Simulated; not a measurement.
Fl, configuration [Rn] 5f14 6d10 7s2 7p2 (a chosen configuration; the ground configuration is not known).

Calculated with a radial shooting solver on a logarithmic mesh with Libxc functionals: Dirac Kohn-Sham, LDA (Slater exchange, Perdew-Wang correlation), spin-unpolarised, spherical densities, finite nucleus; open shells fill j = l - 1/2 first; Fermi nuclear charge, rms radius 6.1 fm (estimated from 0.836 A^(1/3) + 0.57 fm).

Energy parts (hartree):
total: -49722.1392
kinetic: 72442.1418
electron-nucleus: -139082.0784
Hartree: 17623.1674
exchange-correlation: -705.3701

Orbitals (lengths in bohr, moments of r in powers of bohr; r(max) is where P^2 peaks; r(90%) holds 90 % of the orbital's charge):
[
 {"orbital": "1s1/2", "occ.": "2", "eigenvalue (hartree)": "-7378.319", "r(90%)": "0.0182", "<1/r>": "194.6", "r(max)": "0.005027", "small-component weight": "2.15e-01"},
 {"orbital": "2s1/2", "occ.": "2", "eigenvalue (hartree)": "-1512.364", "r(90%)": "0.0631", "<1/r>": "52.52", "r(max)": "0.03345", "small-component weight": "5.34e-02"},
 {"orbital": "2p1/2", "occ.": "2", "eigenvalue (hartree)": "-1477.821", "r(90%)": "0.0529", "<1/r>": "53.58", "r(max)": "0.02145", "small-component weight": "5.43e-02"},
 {"orbital": "2p3/2", "occ.": "4", "eigenvalue (hartree)": "-1036.841", "r(90%)": "0.0713", "<1/r>": "29.37", "r(max)": "0.03386", "small-component weight": "4.03e-02"},
 {"orbital": "3s1/2", "occ.": "2", "eigenvalue (hartree)": "-406.8252", "r(90%)": "0.154", "<1/r>": "18.28", "r(max)": "0.09667", "small-component weight": "1.88e-02"},
 {"orbital": "3p1/2", "occ.": "2", "eigenvalue (hartree)": "-389.0120", "r(90%)": "0.146", "<1/r>": "18.44", "r(max)": "0.08755", "small-component weight": "1.90e-02"},
 {"orbital": "3p3/2", "occ.": "4", "eigenvalue (hartree)": "-282.0835", "r(90%)": "0.180", "<1/r>": "12.00", "r(max)": "0.1115", "small-component weight": "1.48e-02"},
 {"orbital": "3d3/2", "occ.": "4", "eigenvalue (hartree)": "-253.2079", "r(90%)": "0.159", "<1/r>": "11.90", "r(max)": "0.08411", "small-component weight": "1.47e-02"},
 {"orbital": "3d5/2", "occ.": "6", "eigenvalue (hartree)": "-235.3577", "r(90%)": "0.167", "<1/r>": "10.98", "r(max)": "0.08991", "small-component weight": "1.38e-02"},
 {"orbital": "4s1/2", "occ.": "2", "eigenvalue (hartree)": "-117.1412", "r(90%)": "0.319", "<1/r>": "7.749", "r(max)": "0.2143", "small-component weight": "7.37e-03"},
 {"orbital": "4p1/2", "occ.": "2", "eigenvalue (hartree)": "-108.2232", "r(90%)": "0.316", "<1/r>": "7.708", "r(max)": "0.2082", "small-component weight": "7.32e-03"},
 {"orbital": "4p3/2", "occ.": "4", "eigenvalue (hartree)": "-77.57631", "r(90%)": "0.377", "<1/r>": "5.518", "r(max)": "0.2519", "small-component weight": "5.70e-03"},
 {"orbital": "4d3/2", "occ.": "4", "eigenvalue (hartree)": "-63.48615", "r(90%)": "0.373", "<1/r>": "5.353", "r(max)": "0.2378", "small-component weight": "5.47e-03"},
 {"orbital": "4d5/2", "occ.": "6", "eigenvalue (hartree)": "-58.63644", "r(90%)": "0.389", "<1/r>": "5.024", "r(max)": "0.2489", "small-component weight": "5.15e-03"},
 {"orbital": "4f5/2", "occ.": "6", "eigenvalue (hartree)": "-40.15583", "r(90%)": "0.370", "<1/r>": "4.815", "r(max)": "0.2027", "small-component weight": "4.79e-03"},
 {"orbital": "4f7/2", "occ.": "8", "eigenvalue (hartree)": "-38.72015", "r(90%)": "0.377", "<1/r>": "4.693", "r(max)": "0.2074", "small-component weight": "4.66e-03"},
 {"orbital": "5s1/2", "occ.": "2", "eigenvalue (hartree)": "-30.89634", "r(90%)": "0.616", "<1/r>": "3.587", "r(max)": "0.4257", "small-component weight": "2.83e-03"},
 {"orbital": "5p1/2", "occ.": "2", "eigenvalue (hartree)": "-26.83549", "r(90%)": "0.629", "<1/r>": "3.495", "r(max)": "0.4283", "small-component weight": "2.73e-03"},
 {"orbital": "5p3/2", "occ.": "4", "eigenvalue (hartree)": "-17.90901", "r(90%)": "0.751", "<1/r>": "2.644", "r(max)": "0.5101", "small-component weight": "2.07e-03"},
 {"orbital": "5d3/2", "occ.": "4", "eigenvalue (hartree)": "-11.94374", "r(90%)": "0.804", "<1/r>": "2.444", "r(max)": "0.5254", "small-component weight": "1.82e-03"},
 {"orbital": "5d5/2", "occ.": "6", "eigenvalue (hartree)": "-10.69725", "r(90%)": "0.840", "<1/r>": "2.307", "r(max)": "0.5481", "small-component weight": "1.69e-03"},
 {"orbital": "5f5/2", "occ.": "6", "eigenvalue (hartree)": "-3.61991", "r(90%)": "1.000", "<1/r>": "1.949", "r(max)": "0.5842", "small-component weight": "1.26e-03"},
 {"orbital": "5f7/2", "occ.": "8", "eigenvalue (hartree)": "-3.34844", "r(90%)": "1.02", "<1/r>": "1.898", "r(max)": "0.5964", "small-component weight": "1.21e-03"},
 {"orbital": "6s1/2", "occ.": "2", "eigenvalue (hartree)": "-5.82159", "r(90%)": "1.24", "<1/r>": "1.606", "r(max)": "0.8379", "small-component weight": "8.65e-04"},
 {"orbital": "6p1/2", "occ.": "2", "eigenvalue (hartree)": "-4.31325", "r(90%)": "1.33", "<1/r>": "1.499", "r(max)": "0.8751", "small-component weight": "7.71e-04"},
 {"orbital": "6p3/2", "occ.": "4", "eigenvalue (hartree)": "-2.37208", "r(90%)": "1.66", "<1/r>": "1.133", "r(max)": "1.066", "small-component weight": "5.11e-04"},
 {"orbital": "6d3/2", "occ.": "4", "eigenvalue (hartree)": "-0.63514", "r(90%)": "2.23", "<1/r>": "0.8734", "r(max)": "1.257", "small-component weight": "3.10e-04"},
 {"orbital": "6d5/2", "occ.": "6", "eigenvalue (hartree)": "-0.47713", "r(90%)": "2.44", "<1/r>": "0.8037", "r(max)": "1.334", "small-component weight": "2.65e-04"},
 {"orbital": "7s1/2", "occ.": "2", "eigenvalue (hartree)": "-0.49317", "r(90%)": "3.23", "<1/r>": "0.5851", "r(max)": "1.907", "small-component weight": "1.37e-04"},
 {"orbital": "7p1/2", "occ.": "2", "eigenvalue (hartree)": "-0.19031", "r(90%)": "4.25", "<1/r>": "0.4591", "r(max)": "2.252", "small-component weight": "8.15e-05"},
 {"orbital": "7p3/2", "occ.": "0", "eigenvalue (hartree)": "-0.05776", "r(90%)": "6.61", "<1/r>": "0.2981", "r(max)": "3.242", "small-component weight": "3.15e-05"}
]

The highest occupied level is 7p1/2 at -5.179 eV. The electron density at the nucleus is 4.175e+07 e/bohr^3.

The run behind this took 0.2 s of wall time on one thread (processor not recorded).
